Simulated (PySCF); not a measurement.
One of the candidates below gave these computed data.

All candidates are C4H4FNSe.

- Polarisability: 77.6 au [PBE0/def2-SVPD]
- UV, first state: lowest singlet excitation: 5.20 eV (238 nm, f = 0.000) [TDDFT PBE0/def2-SVPD]
- Rotational structure: rotational constants A, B, C: 4.808, 1.050, 0.867 GHz [PBE0-D3(BJ)/def2-SVP]
- Dipole: 1.37 D [PBE0/def2-SVPD]

Gas-phase values; electronic properties from PySCF, density fitting. Levels stand in brackets. One conformer (not necessarily the lowest) at the PBE0-D3(BJ)/def2-SVP geometry, without solvent, vibrations or thermal averaging. Relativistic effects, spin–orbit coupling among them, are left out although an element past zinc is present.

Question: Which candidate is it?
A. `N#C[C@]1(F)CC[Se]1`
B. `Cc1nc[se]c1F`
C. `FCc1c[se]cn1`
D. `C[Se]/C(F)=C/C#N`

Answer: C. It is `FCc1c[se]cn1`. Numbering: `[F:1][CH2:2][c:3]1[cH:4][se:5][cH:6][n:7]1`. By its constants the optimised geometry is an asymmetric top.

The others, at the same levels:
- `C[Se]/C(F)=C/C#N` fails: its computed lowest singlet excitation is 4.51 eV (275 nm, f = 0.174) (against 5.20 eV), static isotropic polarisability is 87.9 au (against 77.6 au) and rotational constant A is 5.218 GHz (against 4.808 GHz).
- `N#C[C@]1(F)CC[Se]1` fails: its computed lowest singlet excitation is 3.82 eV (325 nm, f = 0.001) (against 5.20 eV), rotational constant A is 2.667 GHz (against 4.808 GHz) and smallest rotational constant is 1.365 GHz (against 0.867 GHz).
- `Cc1nc[se]c1F` fails: its computed lowest singlet excitation is 4.87 eV (255 nm, f = 0.000) (against 5.20 eV), rotational constant A is 3.202 GHz (against 4.808 GHz) and smallest rotational constant is 1.081 GHz (against 0.867 GHz).

Each candidate is one conformer, not necessarily the lowest. Dipoles, sizes and rotational constants follow the conformer. The torsions of the flexible species, by atom-mapped SMILES:
- `[F:1][CH2:2][c:3]1[cH:4][se:5][cH:6][n:7]1`: F1–C2–C3–C4 2°
- `[CH3:1][Se:2]/[C:3]([F:4])=[CH:5]/[C:6]#[N:7]`: C1–Se2–C3–F4 -29°

Wall times with 11 atoms in the input: TDDFT PBE0/def2-SVPD (4 runs), 40 to 89 s each; PBE0-D3(BJ)/def2-SVP geometry optimisation (4 runs), 98 s to 4.1 min each. They ran on one thread (processor not recorded). The times give a sense of scale, and aren't a controlled comparison.
